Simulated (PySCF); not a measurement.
Intended: CHF$_{2}$NOSi (SMILES O=C=N[SiH](F)F), singlet, geometry from GFN2-xTB, WB97X/6-31G run with PySCF.

The PySCF input:
```python
from pyscf import gto, scf, dft

mol = gto.Mole()
mol.atom = '''
    Si   -0.915342    0.040981    0.296196
    F    -1.499958   -1.326471   -0.258831
    F    -1.547599    1.145174   -0.651988
    N     0.754687    0.030336   -0.024084
    C     1.933682    0.038898    0.132359
    O     3.080848    0.045338    0.219819
    H    -1.288883    0.249482    1.666502
'''
mol.basis = '6-31g'
mol.charge = 0
mol.spin = 0
mol.verbose = 3
mol.build()

mf = dft.RKS(mol)
mf.xc = 'wb97x'
mf.omega = 0.5669
mf.kernel()
```

What the program printed (banner, timings and long lists left out):

```
converged SCF energy = -657.718627981803
```

**Question.** Why isn't this the intended calculation, and what should change?

**Answer.** Omega was given in inverse ångström, but PySCF reads inverse bohr. The run ends without an error, but with the wrong result: -657.71863 Eh against -657.71726 Eh for the correct input (-0.86 kcal/mol). Mend: drop the line or give bohr^-1.
```diff
 mf.xc = 'wb97x'
-mf.omega = 0.5669
 mf.kernel()
```
